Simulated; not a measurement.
Reactions of Cl2H3NOTi (`[NH2][Ti]([OH])([Cl])[Cl]`).

Isolated molecules relaxed with PBE0-D4/def2-TZVP; ΔE leaves out vibrations. CCSD(T)/CBS adds triple-zeta CCSD(T) − MP2 to the extrapolated MP2 energy (def2 sets, frozen cores). This one scheme is used for every species. DFT in def2-TZVPP. B3LYP here is the variant with VWN-RPA as its local correlation; programs differ in this. def2 core potentials past Kr. For Ga, Se, Ti, W outer-core shells are correlated without core-valence functions, which leaves a few kJ/mol of doubt a bond. Scalar relativity is left out up to krypton. One conformer a species, not always the lowest.

| reaction | CCSD(T)/CBS(def2) (eV) |
| --- | --- |
| `[NH2][Ti]([OH])([Cl])[Cl]` + HCl → `[OH][Ti]([Cl])([Cl])[Cl]` + NH₃ | ? |
| `[NH2][Ti]([OH])([Cl])[Cl]` + H₂S → `[OH][Ti]([SH])([Cl])[Cl]` + NH₃ | -0.20 |
| `[NH2][Ti]([OH])([Cl])[Cl]` + `C[NH][Al]([F])[Cl]` → `[NH2][Ti]([Cl])([Cl])[Cl]` + `C[NH][Al]([OH])[F]` | ? |
| `[NH2][Ti]([OH])([Cl])[Cl]` + `N[SiH](O)O` → `[NH2][Ti]([NH2])([Cl])[Cl]` + `O[SiH](O)O` | 0.05 |
| `[NH2][Ti]([OH])([Cl])[Cl]` + H–F → `[NH2][Ti]([OH])([F])[Cl]` + HCl | -0.06 |
| `[NH2][Ti]([OH])([Cl])[Cl]` + H₂O → `[OH][Ti]([OH])([Cl])[Cl]` + NH₃ | ? |
| `[NH2][Ti]([OH])([Cl])[Cl]` + `CC1=CC(C(F)(F)F)=[O+][Ga-]([CH3])([CH3])[O]1` → `CC1=CC(C(F)(F)F)=[O+][Ti-]([OH])([Cl])([Cl])[O]1` + `[CH3][Ga]([CH3])[NH2]` | 0.36 |
| `[NH2][Ti]([OH])([Cl])[Cl]` + `[OH][W]([OH])(=[S])=[S]` → `[OH][Ti]([OH])([Cl])[Cl]` + `[NH2][W]([OH])(=[S])=[S]` | -0.31 |
| `[NH2][Ti]([OH])([Cl])[Cl]` + `[F][Ti]([F])([F])[SeH]` → `[NH2][Ti]([OH])([F])[Cl]` + `[F][Ti]([F])([Cl])[SeH]` | 0.03 |
| `[NH2][Ti]([OH])([Cl])[Cl]` + H₂O → `[NH2][Ti]([OH])([OH])[Cl]` + HCl | 0.37 |

Fill in the missing values. (An estimate is asked.)

The program gave: `[NH2][Ti]([OH])([Cl])[Cl]` + HCl → `[OH][Ti]([Cl])([Cl])[Cl]` + NH₃: -0.71 eV; `[NH2][Ti]([OH])([Cl])[Cl]` + `C[NH][Al]([F])[Cl]` → `[NH2][Ti]([Cl])([Cl])[Cl]` + `C[NH][Al]([OH])[F]`: +0.08 eV; `[NH2][Ti]([OH])([Cl])[Cl]` + H₂O → `[OH][Ti]([OH])([Cl])[Cl]` + NH₃: -0.45 eV.

Largest T1 diagnostic: 0.026, for `[OH][Ti]([SH])([Cl])[Cl]`, so its coupled-cluster energy is less sure.

Wall-clock times of runs on species here (2 to 23 atoms): PBE0-D4/def2-TZVPP single point (24 runs), 0.15 to 6.5 s each on 2 to 11 threads, plus one NVIDIA H100 GPU for 2 of the runs; PBE0-D4/def2-TZVP vibrational analysis (21 runs), 0.8 s to 3 min each on 2 to 4 threads, plus one NVIDIA H100 GPU for one of the runs. They ran on various AMD EPYC, Arm Neoverse and Intel Xeon processors (where recorded). Some hosts and some GPUs were shared, so the times are rough. The program was a development build.
